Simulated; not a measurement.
Valence configurations of the protactinium ion Pa2+ (all share [Rn]). Method: Dirac Kohn-Sham, BLYP, spin-unpolarised, spherical densities, point nucleus; open shells fill j = l - 1/2 first; computed with a radial shooting solver on a logarithmic mesh with Libxc functionals. Energies are relative to 5f2 6d1; eigenvalues in eV.

5f2 7s1: E (eV) -0.308; e(5f5/2) -16.455; e(7s1/2) -15.400
5f2.5 6d0.5: E (eV) -0.147; e(5f5/2) -13.535; e(6d3/2) -13.658
5f2 6d1: E (eV) 0.000; e(5f5/2) -14.920; e(6d3/2) -14.194
5f3: E (eV) 0.107; e(5f5/2) -12.270
5f1.5 6d1.5: E (eV) 0.593; e(5f5/2) -16.407; e(6d3/2) -14.748
5f1 6d2: E (eV) 1.672; e(5f5/2) -17.979; e(6d3/2) -15.311
5f2 6d0.5 7p0.5: E (eV) 1.688; e(5f5/2) -16.098; e(6d3/2) -15.052; e(7p1/2) -11.517
5f1 6d1 7s1: E (eV) 1.880; e(5f5/2) -19.641; e(6d3/2) -16.425; e(7s1/2) -16.038
5f2 7p1: E (eV) 3.541; e(5f5/2) -17.294; e(7p1/2) -12.030
6d1 7s1 7p1: E (eV) 11.774; e(6d3/2) -19.452; e(7p1/2) -13.469; e(7s1/2) -17.878

NIST lists [Rn] 5f2 6d1 as the ground configuration; this level of theory puts 5f2 7s1 lower, by 0.308 eV. The energies are those of spherical spin-averaged densities, not of single terms.

Cost: 10 timed runs behind this took 0.24 to 0.26 s of wall time each (median 0.24 s), on one thread (processor not recorded).
